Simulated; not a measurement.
Fm LXXVI, configuration [Ar] 3d7 (the NIST ground configuration).

Calculated with a radial shooting solver on a logarithmic mesh with Libxc functionals: scalar-relativistic Kohn-Sham, PBE, spin-polarised, spherical densities, finite nucleus; open shells are filled with parallel spins first (spin-orbit coupling, left out, can overturn this in heavy ions); Fermi nuclear charge, rms radius 5.89 fm (estimated from 0.836 A^(1/3) + 0.57 fm).

Energy parts (eV):
part                       energy
total                  -779230.73
kinetic                 983173.79
electron-nucleus      -1846857.29
Hartree                  93388.72
exchange-correlation     -8935.96

Orbitals (lengths in bohr, moments of r in powers of bohr):
\begin{tabular}{lrrr}
orbital & occ. & eigenvalue (eV) & <1/r> \\ \hline
1s up & 1 & -148350.7 & 143.8 \\
1s down & 1 & -148350.5 & 143.8 \\
2s up & 1 & -33215.92 & 34.07 \\
2s down & 1 & -33198.51 & 34.09 \\
2p up & 3 & -27819.37 & 27.02 \\
2p down & 3 & -27803.69 & 27.03 \\
3s up & 1 & -12369.92 & 12.86 \\
3s down & 1 & -12346.40 & 12.84 \\
3p up & 3 & -10862.18 & 10.91 \\
3p down & 3 & -10839.91 & 10.90 \\
3d up & 5 & -9824.002 & 10.02 \\
3d down & 2 & -9796.222 & 10.01 \\
\end{tabular}

The highest occupied level is 3d down at -9796.2 eV. The electron density at the nucleus is 1.356e+07 e/bohr^3 (large components only). The spin density at the nucleus is -370.6 e/bohr^3 (1s -47.8, 2s -912.3, 3s 589.5).

Cost: the run behind this took 0.15 s of wall time on one thread (processor not recorded).
